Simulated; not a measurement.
Reactions of `[NH2][Sn]([F])([F])[F]`.

Gas-phase electronic energies from the program, PBE0-D4/def2-TZVP geometries. CCSD(T)/CBS is the MP2 limit (def2-TZVPP, def2-QZVPP) plus CCSD(T) − MP2 in def2-TZVPP, frozen cores. This one scheme is used for every species, atoms too. DFT in def2-TZVPP. Open shells (•) are unrestricted, without spin–orbit coupling. Spin–orbit coupling would lower the free atoms: a little for F; strongly for Sn. def2 core potentials past Kr. Bonds to I, Se, Sn, Ta are less sure, by a few kJ/mol each and by 10 to 20 or more in all where they break to atoms, as the def2 sets lack core-valence functions. Scalar relativity is left out up to krypton. Each species was taken in one conformer, which may not be the lowest.

| reaction | CCSD(T)/CBS(def2) (kcal/mol) |
| --- | --- |
| `[NH2][Sn]([F])([F])[F]` + NH₃ → `[NH2][Sn]([NH2])([F])[F]` + H–F | 7.7 |
| `[NH2][Sn]([F])([F])[F]` → 3 F• + 2 H• + N• + Sn• | 571.4 |
| `[NH2][Sn]([F])([F])[F]` + H₂Se → `[NH2][Sn]([F])([F])[SeH]` + H–F | ? |
| `[NH2][Sn]([F])([F])[F]` + HCl → `[F][Sn]([F])([F])[Cl]` + NH₃ | -15.3 |
| `[NH2][Sn]([F])([F])[F]` + `[NH2][Ta]([OH])([OH])=[S]` → `[NH2][Sn]([NH2])([F])[F]` + `[OH][Ta]([OH])([F])=[S]` | -10.2 |
| `[NH2][Sn]([F])([F])[F]` + HI → `[F][Sn]([F])([F])[I]` + NH₃ | ? |
| `[NH2][Sn]([F])([F])[F]` + `N=C=O` → `O=C=[N][Sn]([F])([F])[F]` + NH₃ | -5.5 |
| `[NH2][Sn]([F])([F])[F]` + CH₃OH → `C[O][Sn]([NH2])([F])[F]` + H–F | ? |
| `[NH2][Sn]([F])([F])[F]` + H₂ → `[F][SnH]([F])[F]` + NH₃ | -3.9 |
| `[NH2][Sn]([F])([F])[F]` + `CNC` → `C[N](C)[Sn]([F])([F])[F]` + NH₃ | -0.8 |

**Question.** Fill in the missing values. (Best estimate.)

**Answer.** The program gave: `[NH2][Sn]([F])([F])[F]` + H₂Se → `[NH2][Sn]([F])([F])[SeH]` + H–F: -10.2 kcal/mol; `[NH2][Sn]([F])([F])[F]` + HI → `[F][Sn]([F])([F])[I]` + NH₃: -23.7 kcal/mol; `[NH2][Sn]([F])([F])[F]` + CH₃OH → `C[O][Sn]([NH2])([F])[F]` + H–F: +4.3 kcal/mol.

Largest T1 diagnostic: 0.020, for `[OH][Ta]([OH])([F])=[S]`.

Wall-clock times of runs on species here (2 to 13 atoms): PBE0-D4/def2-TZVPP single point (20 runs), 0.05 to 10 s each on 2 to 4 threads, plus one NVIDIA H100 GPU for one of the runs; PBE0-D4/def2-TZVP vibrational analysis (20 runs), 0.15 s to 2.2 min each on 2 to 4 threads, plus one NVIDIA H100 GPU for 3 of the runs. They ran on various AMD EPYC and Arm Neoverse processors (where recorded). Some hosts and some GPUs were shared with other jobs. The program was a development build.
